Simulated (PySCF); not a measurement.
Start geometry of trans-Sn(NCMe)2F4, `CC#[N]->[Sn]([F])([F])([F])([F])<-[N]#CC` from GFN2-xTB (Å):
```
atom  x, y, z in Å
Sn1    0.0728   -0.0721    0.0104
N2     0.0013   -0.0213    2.3813
C3    -0.0572   -0.0137    3.5035
C4     0.0833   -0.0011    4.9432
H5     0.4829    0.8622    5.2920
H6     0.4815   -0.8837    5.3137
H7    -1.0207   -0.0152    5.3008
N8     0.0493    0.0308   -2.4002
C9    -0.0031    0.0251   -3.4688
C10   -0.0079   -0.0053   -4.9210
H11   -0.6525   -0.8246   -5.2802
H12    1.0361   -0.1309   -5.2934
H13   -0.4790    0.9802   -5.3454
F14    1.9304    0.0121    0.0167
F15   -1.9712   -0.0279    0.0157
F16    0.0094    2.0158    0.0206
F17    0.0161   -1.9312   -0.0288
```

Question: What comes out of this run: PBE0-D3(BJ)/def2-SVP geometry optimisation, gas phase, def2 core potentials past Kr (PySCF 2.14.0)?

Answer: 
```
atom  x, y, z in Å
Sn1    0.099    0.003    0.003
N2     0.083   -0.005    2.292
C3     0.020   -0.009    3.440
C4    -0.061   -0.012    4.883
H5     0.435    0.884    5.283
H6     0.437   -0.908    5.279
H7    -1.116   -0.013    5.192
N8     0.069    0.026   -2.285
C9     0.003    0.016   -3.432
C10   -0.081    0.006   -4.875
H11   -0.717   -0.829   -5.202
H12    0.924   -0.115   -5.303
H13   -0.515    0.953   -5.227
F14    2.038    0.011    0.000
F15   -1.843   -0.013    0.014
F16    0.086    1.943    0.015
F17    0.110   -1.938   -0.015
```

The energy falls by 36.8 kcal/mol over 7 energy and gradient evaluations, the largest force component goes from 0.2824 to 3.9e-04 Eh/bohr, and the atoms move by 0.107 Å rms after alignment. The bond that changes most is Sn1–F16 (ends: tin bonded to 4 F and 2 N; fluorine bonded to Sn), which shortens by 0.149 Å. Bonds longer at the end by more than 0.005 Å: 6 of 16; shorter: 8. Among the angles that change most is N2–C3–C4, from 171.4° to 179.9°. Rotational constants go from 1684, 373.3, 372.2 to 1722, 384.6, 384.3 MHz. The orientation of the end geometry is arbitrary; only internal coordinates are fixed.

The run used 196 basis functions and 57 SCF cycles in all. Time: 3.1 min; peak memory 0.98 GiB. Hardware: Arm Neoverse V1, one thread, shared host with 32 logical CPUs at a one-minute load of 22.

No frequency check.
